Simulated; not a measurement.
C2H3NSi, SMILES `[C-]#[N+][C][SiH3]` (excited singlet) (charge 0, multiplicity 1). This singlet is an excited state, 0.57 eV above the relaxed triplet at the level B3LYP/cc-pVTZ // PBE0-D3(BJ)/def2-TZVP.

Level of theory: CAM-B3LYP/cc-pVTZ // PBE0-D3(BJ)/def2-TZVP.

Input:
```yaml
crystal:
  periodic: [false, false, false]
  atoms:
    - { symbol: C, position_ang: [2.85552, -0.031615, -0.219863] }
    - { symbol: N, position_ang: [1.7338, -0.356733, 0.072913] }
    - { symbol: C, position_ang: [0.581118, -0.792608, 0.434543] }
    - { symbol: Si, position_ang: [-0.978496, 0.160436, -0.016128] }
    - { symbol: H, position_ang: [-1.608621, 0.434451, 1.299321] }
    - { symbol: H, position_ang: [-1.78235, -0.829436, -0.775416] }
    - { symbol: H, position_ang: [-0.80097, 1.415504, -0.795371] }
basis:
  gaussian: { orbitals: cc-pVTZ }
hamiltonian:
  xc: cam_b3lyp
```

Output:

```
Functional definition: CAM-B3LYP
967 factors; their error is unknown
240 factors; integrals over basis functions are off by at most 1.6e-5 eV
mean field evaluation 1: about -11483.0787 eV, gradient 3.1e1 eV
mean field evaluation 2: about -11483.1166 eV, gradient 3.1e1 eV
mean field evaluation 4: about -11484.9597 eV, gradient 1.8e0 eV
mean field evaluation 8: about -11484.9693 eV, gradient 3.9e-2 eV
mean field evaluation 16: about -11484.9844 eV, gradient 1.5e-4 eV
mean field -11484.98437876 eV, -422.0653911174 hartree, gradient 6.8e-5 eV, S^2 0.000000; 0 other end points of the search recorded, 0 dependent functions left out
reference -11484.98450721 eV, -422.0653958380 hartree; 18, 18 occupied and 148, 148 virtual orbitals, 967 factors
Total energy: -11484.98450721 eV, -422.0653958380 hartree
```
